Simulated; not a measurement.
Reactions of C3H9FSi (`CC[SiH](C)F`).

Computed with an electronic-structure code on PBE0-D4/def2-TZVP structures; ΔE is electronic, products minus reactants. CBS: MP2 limit from def2 TZ/QZ plus the TZ coupled-cluster correction, frozen cores. This one scheme is used for every species. DFT in def2-TZVPP. Elements past krypton have def2 core potentials. For I, Sn, Te outer-core shells are correlated without core-valence functions, which leaves a few kJ/mol of doubt a bond. One conformer a species, not always the lowest.

```json
{"reaction": "`CC[SiH](C)F` + HI → `CC[SiH](F)I` + CH₄", "CCSD(T)/CBS(def2) (kJ/mol)": "-96"}
{"reaction": "`CC[SiH](C)F` + `[OH][SnH3]` → `CC[O][SnH3]` + `C[SiH2]F`", "CCSD(T)/CBS(def2) (kJ/mol)": "81"}
{"reaction": "`CC[SiH](C)F` + `O[SiH2][TeH]` → `C[Te][SiH2]O` + `CC[SiH2]F`", "CCSD(T)/CBS(def2) (kJ/mol)": "48"}
{"reaction": "`CC[SiH](C)F` + `O[SiH2]O` → `C[SiH](F)O[SiH2]O` + ethane", "CCSD(T)/CBS(def2) (kJ/mol)": "?"}
{"reaction": "`CC[SiH](C)F` + H₂O → `CC[SiH](O)F` + CH₄", "CCSD(T)/CBS(def2) (kJ/mol)": "-110"}
{"reaction": "`CC[SiH](C)F` + `BO` → `BO[SiH](C)F` + ethane", "CCSD(T)/CBS(def2) (kJ/mol)": "?"}
{"reaction": "`CC[SiH](C)F` + H₂ → `CC[SiH2]F` + CH₄", "CCSD(T)/CBS(def2) (kJ/mol)": "-17"}
{"reaction": "`CC[SiH](C)F` + `N[SiH3]` → `CCN[SiH3]` + `C[SiH2]F`", "CCSD(T)/CBS(def2) (kJ/mol)": "71"}
{"reaction": "`CC[SiH](C)F` + `O=C=[N][SnH3]` → `C[SiH](F)N=C=O` + `C[CH2][SnH3]`", "CCSD(T)/CBS(def2) (kJ/mol)": "?"}
{"reaction": "`CC[SiH](C)F` → `CC[Si]C` + H–F", "CCSD(T)/CBS(def2) (kJ/mol)": "376"}
```

(1) Fill in the missing values. (An estimate is asked.)

Largest T1 diagnostic: 0.016, for `O=C=[N][SnH3]`.

Results:

(1) The program gave: `CC[SiH](C)F` + `O[SiH2]O` → `C[SiH](F)O[SiH2]O` + ethane: -136.8 kJ/mol; `CC[SiH](C)F` + `BO` → `BO[SiH](C)F` + ethane: -110.5 kJ/mol; `CC[SiH](C)F` + `O=C=[N][SnH3]` → `C[SiH](F)N=C=O` + `C[CH2][SnH3]`: -37.6 kJ/mol.

Wall times of runs on species here (2 to 14 atoms): PBE0-D4/def2-TZVPP single point (25 runs), 0.05 to 10 s each on 2 to 4 threads, plus one NVIDIA H100 GPU for one of the runs; PBE0-D4/def2-TZVP vibrational analysis (21 runs), 0.15 s to 5 min each on 2 to 4 threads, plus one NVIDIA H100 GPU for one of the runs. They ran on various AMD EPYC and Arm Neoverse processors (where recorded). Some hosts and some GPUs were shared, and the program was a development build.
